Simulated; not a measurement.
Results of a calculation; reference values are marked as such.
Species: Md-. Configuration: [Rn] 5f14 7s2.

Code: a radial shooting solver on a logarithmic mesh with Libxc functionals. Model: scalar-relativistic Kohn-Sham, LDA (Slater exchange, Perdew-Wang correlation), spin-polarised, spherical densities, point nucleus; hard spherical wall at 6 bohr.

Energy parts (hartree):
part                       energy
total                 -35636.6502
kinetic                44055.0626
electron-nucleus      -92285.5927
Hartree                13139.0107
exchange-correlation    -545.1307

Orbitals (lengths in bohr, moments of r in powers of bohr; r(max) is where P^2 peaks; r(90%) holds 90 % of the orbital's charge):
\begin{tabular}{lrrrrrr}
orbital & occ. & eigenvalue (hartree) & <r^4> & r(max) & r(90%) & <1/r> \\ \hline
1s & 2 & -5386.409 & 1.161e-07 & 0.006747 & 0.0221 & 148.0 \\
2s & 2 & -1044.648 & 0.00001514 & 0.04145 & 0.0776 & 34.88 \\
2p & 6 & -833.3074 & 0.00001548 & 0.03661 & 0.0780 & 27.26 \\
3s & 2 & -270.8452 & 0.0005335 & 0.1183 & 0.188 & 12.69 \\
3p & 6 & -213.4990 & 0.0006946 & 0.1237 & 0.202 & 10.60 \\
3d & 10 & -171.2961 & 0.0005443 & 0.1016 & 0.190 & 9.711 \\
4s & 2 & -72.10987 & 0.01031 & 0.2623 & 0.392 & 5.562 \\
4p & 6 & -53.48505 & 0.01522 & 0.2856 & 0.433 & 4.737 \\
4d & 10 & -37.41544 & 0.01864 & 0.2880 & 0.458 & 4.271 \\
4f & 14 & -21.25442 & 0.01868 & 0.2456 & 0.459 & 3.932 \\
5s & 2 & -16.20743 & 0.1653 & 0.5320 & 0.782 & 2.584 \\
5p & 6 & -10.20257 & 0.2861 & 0.5980 & 0.898 & 2.180 \\
5d & 10 & -4.67054 & 0.5530 & 0.6662 & 1.06 & 1.829 \\
6s & 2 & -1.79197 & 4.285 & 1.118 & 1.76 & 1.078 \\
6p & 6 & -0.47221 & 15.10 & 1.387 & 2.42 & 0.7927 \\
7s & 2 & 0.19551 & 187.2 & 3.243 & 4.58 & 0.3555 \\
5f & 14 & 0.29957 & 9.436 & 0.8083 & 1.95 & 1.201 \\
6d & 0 & 0.36490 & 156.8 & 2.941 & 4.50 & 0.3880 \\
7p & 0 & 0.39478 & 270.3 & 3.918 & 4.89 & 0.3285 \\
6f & 0 & 0.71223 & 310.7 & 4.173 & 5.01 & 0.3192 \\
\end{tabular}

The highest occupied level is 5f at 8.152 eV. The pressure on the wall is 8.46 GPa.

Cost: the calculation behind this needed 0.56 s of wall time on one thread (processor not recorded).
